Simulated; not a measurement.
Consider the redistribution: `CO[SiH2]CF` + `[SiH3][SiH2]CS` → `CO[SiH2]CS` + `FC[SiH2][SiH3]`.

Gas-phase electronic energies from the program, PBE0-D4/def2-TZVP geometries. CCSD(T)/CBS adds triple-zeta CCSD(T) − MP2 to the extrapolated MP2 energy (def2 sets, frozen cores). DFT in def2-TZVPP. B3LYP here is the variant with VWN-RPA as its local correlation; programs differ in this. Each species was taken in one conformer, which may not be the lowest.

```
         level  ΔE (eV)
     r2SCAN-D4    -0.05
      B3LYP-D4    -0.05
        r2SCAN    -0.05
MP2/def2-TZVPP    -0.04
```

**Question.** What does CCSD(T)/CBS give? (Best estimate.)

**Answer.** The program gave: -0.04 eV. The listed levels differ from it by -0.01, -0.01, -0.01, 0.00 eV.

Largest T1 diagnostic among the species: 0.012.

CCSD(T)/CBS has its own doubt, a few kJ/mol and more with outer-core shells, so smaller differences from it don't rank the levels.

Wall-clock time of a run on species here: PBE0-D4/def2-TZVP vibrational analysis, 3.5 min. It ran on 4 threads (processor not recorded). Development build of the program.
